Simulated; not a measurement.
Task: Mt I, configuration [Rn] 5f14 6d8 7s1 (a chosen configuration; the ground configuration is not known). Calculated with a radial shooting solver on a logarithmic mesh with Libxc functionals: scalar-relativistic Kohn-Sham, HCTH/407, spin-polarised, spherical densities, point nucleus; open shells are filled with parallel spins first (spin-orbit coupling, left out, can overturn this in heavy ions). Some entries of the table are withheld. Estimate them.

| orbital | occ. | eigenvalue (hartree) | r(max) (bohr) | <r^2> (bohr^2) |
|---|---|---|---|---|
| 1s up | 1 | -6599.602 | 0.005607 | 0.0001530 |
| 1s down | 1 | -6599.601 | 0.005607 | 0.0001530 |
| 2s up | 1 | -1326.469 | 0.03597 | 0.002236 |
| 2s down | 1 | -1326.467 | 0.03597 | 0.002236 |
| 2p up | 3 | -1009.428 | 0.03306 | 0.002286 |
| 2p down | 3 | -1009.426 | 0.03306 | 0.002286 |
| 3s up | 1 | -352.5546 | 0.1038 | 0.01452 |
| 3s down | 1 | -352.5534 | 0.1038 | 0.01452 |
| 3p up | 3 | -267.7727 | 0.1119 | 0.01721 |
| 3p down | 3 | -267.7715 | 0.1119 | 0.01721 |
| 3d up | 5 | -214.6605 | 0.09250 | 0.01463 |
| 3d down | 5 | -214.6587 | 0.09250 | 0.01463 |
| 4s up | 1 | -98.96185 | 0.2302 | 0.06506 |
| 4s down | 1 | -98.95980 | 0.2302 | 0.06506 |
| 4p up | 3 | -71.54902 | 0.2564 | 0.08166 |
| 4p down | 3 | -71.54698 | 0.2564 | 0.08166 |
| 4d up | 5 | -51.31639 | 0.2589 | 0.08799 |
| 4d down | 5 | -51.31402 | 0.2589 | 0.08799 |
| 4f up | 7 | -32.08364 | 0.2186 | 0.08017 |
| 4f down | 7 | -32.08138 | 0.2186 | 0.08017 |
| 5s up | 1 | -24.79677 | 0.4606 | 0.2539 |
| 5s down | 1 | -24.79207 | 0.4606 | 0.2539 |
| 5p up | 3 | -15.76480 | 0.5262 | 0.3398 |
| 5p down | 3 | -15.76073 | 0.5262 | 0.3398 |
| 5d up | 5 | -8.49845 | 0.5801 | 0.4413 |
| 5d down | 5 | -8.49436 | 0.5801 | 0.4411 |
| 6s up | 1 | -4.14144 | 0.9269 | 1.104 |
| 6s down | 1 | -4.12353 | 0.9260 | 1.097 |
| 6p up | 3 | -1.84463 | 1.134 | 1.791 |
| 5f up | 7 | -1.82858 | 0.6527 | 0.7019 |
| 5f down | 7 | -1.81976 | 0.6525 | 0.6967 |
| 6p down | 3 | -1.80607 | 1.130 | 1.766 |
| 7s up | 1 | -0.31238 | 2.262 | 8.066 |
| 7s down | 0 | -0.24775 | 2.282 | 9.314 |
| 6d up | 5 | -0.21885 | 1.547 | (1) |
| 6d down | 3 | -0.15380 | 1.529 | (2) |
| 7p up | 0 | (3) | 3.608 | 25.14 |

Result: 
(1) 6d up <r^2> (bohr^2): 4.763
(2) 6d down <r^2> (bohr^2): 5.195
(3) 7p up eigenvalue (hartree): -0.04314

The calculation behind this took 0.69 s (wall time) on one thread (processor not recorded).
